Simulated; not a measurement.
The curium ion Cm0.5+, 95.5 electrons, occupied as [Rn] 5f(up 3.5, down 3.5) 6d(up 0.5, down 0.5) 7s(up 1, down 0.5) (fractional occupations, a model configuration).

Calculated with a radial shooting solver on a logarithmic mesh with Libxc functionals: scalar-relativistic Kohn-Sham, PBE, spin-polarised, spherical densities, finite nucleus; Fermi nuclear charge, rms radius 5.8153 fm.

Energy parts (eV):
total: -848971.63
kinetic: 1015871.87
electron-nucleus: -2164446.18
Hartree: 313468.98
exchange-correlation: -13866.30

Orbitals (lengths in bohr, moments of r in powers of bohr; r(90%) holds 90 % of the orbital's charge):
orbital	occ.	eigenvalue (eV)	<r^2>	<1/r>	r(90%)	<r>
1s up	1	-128705.6	0.0002317	132.6	0.0238	0.01280
1s down	1	-128705.6	0.0002317	132.6	0.0238	0.01280
2s up	1	-24472.88	0.003441	31.29	0.0841	0.05371
2s down	1	-24472.88	0.003441	31.29	0.0841	0.05371
2p up	3	-20029.09	0.003149	25.51	0.0830	0.05065
2p down	3	-20029.09	0.003149	25.51	0.0830	0.05065
3s up	1	-6269.264	0.02205	11.49	0.204	0.1387
3s down	1	-6269.263	0.02205	11.49	0.204	0.1387
3p up	3	-5047.627	0.02404	9.880	0.215	0.1439
3p down	3	-5047.626	0.02404	9.880	0.215	0.1439
3d up	5	-4053.394	0.02010	9.118	0.203	0.1312
3d down	5	-4053.392	0.02010	9.118	0.203	0.1312
4s up	1	-1642.114	0.1008	5.029	0.427	0.2989
4s down	1	-1642.111	0.1008	5.029	0.427	0.2989
4p up	3	-1243.554	0.1189	4.376	0.467	0.3237
4p down	3	-1243.551	0.1189	4.376	0.467	0.3237
4d up	5	-865.4123	0.1291	3.952	0.495	0.3351
4d down	5	-865.4089	0.1291	3.952	0.495	0.3351
4f up	7	-473.4644	0.1250	3.613	0.505	0.3275
4f down	7	-473.4615	0.1250	3.613	0.505	0.3275
5s up	1	-376.5142	0.4204	2.302	0.864	0.6134
5s down	1	-376.5114	0.4204	2.302	0.864	0.6134
5p up	3	-250.5969	0.5376	1.974	0.983	0.6923
5p down	3	-250.5937	0.5376	1.974	0.983	0.6923
5d up	5	-124.1355	0.7342	1.651	1.17	0.8043
5d down	5	-124.1290	0.7342	1.651	1.17	0.8043
6s up	1	-58.9533	2.022	0.9839	1.91	1.345
6s down	1	-58.9328	2.021	0.9841	1.91	1.345
6p up	3	-29.0530	3.189	0.7687	2.43	1.682
6p down	3	-28.9968	3.175	0.7700	2.43	1.679
5f up	3.5	-9.8849	1.868	1.091	1.98	1.229
5f down	3.5	-9.8558	1.854	1.092	1.97	1.226
7s up	1	-7.2536	15.17	0.3398	5.34	3.671
7s down	0.5	-6.9364	15.29	0.3394	5.37	3.683
6d up	0.5	-4.9116	10.64	0.4324	4.72	2.988
6d down	0.5	-4.6733	10.56	0.4359	4.70	2.972

The highest occupied level is 6d down at -4.673 eV. Spin moment in Bohr magnetons: 0.5. The electron density at the nucleus is 9.651e+06 e/bohr^3 (large components only).

The run behind this took 0.81 s of wall time on one thread (processor not recorded).
